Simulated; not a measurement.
Reactions of C3H3F3 (`FCC=C(F)F`).

Gas-phase electronic energies from the program, PBE0-D4/def2-TZVP geometries. CCSD(T)/CBS adds triple-zeta CCSD(T) − MP2 to the extrapolated MP2 energy (def2 sets, frozen cores). This one scheme is used for every species. DFT in def2-TZVPP. B3LYP here is the variant with VWN-RPA as its local correlation; programs differ in this. One conformer a species, not always the lowest.

| reaction | B2PLYP (kJ/mol) | PBE0-D4 (kJ/mol) | B3LYP-D4 (kJ/mol) | CCSD(T)/CBS(def2) (kJ/mol) |
| --- | --- | --- | --- | --- |
| `FCC=C(F)F` + `N[SiH3]` → `FCN[SiH3]` + `C=C(F)F` | 1 | 2 | -1 | 3 |
| `FCC=C(F)F` + H–F → `FC=C(F)F` + `CF` | 83 | 86 | 79 | 95 |
| `FCC=C(F)F` + `FCF` → `FC/C=C(/F)C(F)F` + H–F | -16 | -19 | -18 | -32 |
| `FCC=C(F)F` + `C=C(O)O` → `C=C(O)OCF` + `C=C(F)F` | 25 | 28 | 25 | 26 |

Largest T1 diagnostic: 0.013, for `FC=C(F)F`.

Wall-clock times of runs on species here: PBE0-D4/def2-TZVP vibrational analysis (10 runs), 1.2 s to 3.2 min each. They ran on 2 to 8 threads of various Arm Neoverse and Intel Xeon processors (where recorded). Some shared hosts; development build.
